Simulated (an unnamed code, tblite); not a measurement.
Complexes of Au with 10 d electrons: vertical triplet (eV) at several levels, gas phase, relaxed structures; the unnamed code, xTB through tblite. Core potentials for Au in the def2 sets, no spin–orbit coupling. xTB has no spin-polarisation term. Names give formal oxidation states. A dash marks a value that wasn't run or was left out as unsound. The structures are stationary points that may keep the symmetry of their start. Remarks come from the PBE and PBE0 runs and from stability tests at other levels; not every state was tested. HOMO above LUMO (over both spins in singlets and doublets, within one spin in higher multiplets; at PBE or PBE0), or a gap under 0.15 eV within one spin, warns that the state may not be the lowest or that an electron is smeared out.

```
                species    state           geometry  GFN1-xTB  GFN2-xTB  PBE-D4/def2-TZVP  r2SCAN-D4/def2-TZVP  PBE0-D4/def2-TZVP                                                 remarks
    Au(CO)(CN) (AuC2NO)  singlet    PBE-D4/def2-SVP      2.65      3.29              4.52                 4.62               4.72  gap within one spin near zero at PBE or PBE0 (triplet)
Au(NCMe)(SH) (C2H4AuNS)  singlet    PBE-D4/def2-SVP      3.72      4.32              4.01                 4.10               4.25                                                       –
    Au(CO)(SH) (CHAuOS)  singlet   PBE-D4/def2-TZVP      3.01      3.33              3.64                 3.65               3.66                                                       –
        Au(CO)H (CHAuO)  singlet  PBE0-D4/def2-TZVP      2.90      3.94              4.39                 4.41               4.31                                                       –
      Au(PF3)H (PHAuF3)  singlet    PBE-D4/def2-SVP      3.84      5.81              4.63                 4.64               4.57                                                       –
Au(CO)(SiH3) (CH3AuOSi)  singlet    PBE-D4/def2-SVP      2.41      2.51              3.81                 3.81               3.81  gap within one spin near zero at PBE or PBE0 (triplet)
```

Question: Estimate the rows for [Au(NH3)2]+ (AuN2H6⁺) (singlet, PBE-D4/def2-TZVP geometry); Au(CO)Me (C2H3AuO) (singlet, PBE0-D4/def2-SVP geometry); Au(NCMe)Me (C3H6AuN) (singlet, r2SCAN-D4/def2-SVP geometry).

Answer: 
```tsv
species	state	geometry	GFN1-xTB	GFN2-xTB	PBE-D4/def2-TZVP	r2SCAN-D4/def2-TZVP	PBE0-D4/def2-TZVP
[Au(NH3)2]+ (AuN2H6⁺)	singlet	PBE-D4/def2-TZVP	4.94	–	5.51	5.62	5.55
Au(CO)Me (C2H3AuO)	singlet	PBE0-D4/def2-SVP	2.80	3.42	4.29	4.28	4.22
Au(NCMe)Me (C3H6AuN)	singlet	r2SCAN-D4/def2-SVP	3.62	4.64	4.80	4.82	4.81
```

Over the 8 species that have every level, the mean is 3.12 at GFN1-xTB, 3.91 at GFN2-xTB, 4.26 at PBE-D4/def2-TZVP, 4.29 at r2SCAN-D4/def2-TZVP, 4.30 at PBE0-D4/def2-TZVP.

Time and hardware: various AMD EPYC, Arm Neoverse and Intel Xeon processors. PBE0-D4/def2-TZVP single point in the unnamed code (28 runs, 4 to 11 atoms), 0.65 to 40 s each on 4 threads; r2SCAN-D4/def2-TZVP single point in the unnamed code (28 runs, 4 to 11 atoms), 1.1 to 74 s each on 4 threads; PBE0-D4/def2-TZVP relaxation in the unnamed code (4 atoms), 7 s on 4 threads; r2SCAN-D4/def2-SVP relaxation in the unnamed code (11 atoms), 7.5 s on 4 threads; PBE0-D4/def2-SVP relaxation in the unnamed code (7 atoms), 14 s on 4 threads. Each time covers all that its run computed. The hosts were shared with other jobs. The unnamed code was a development build.
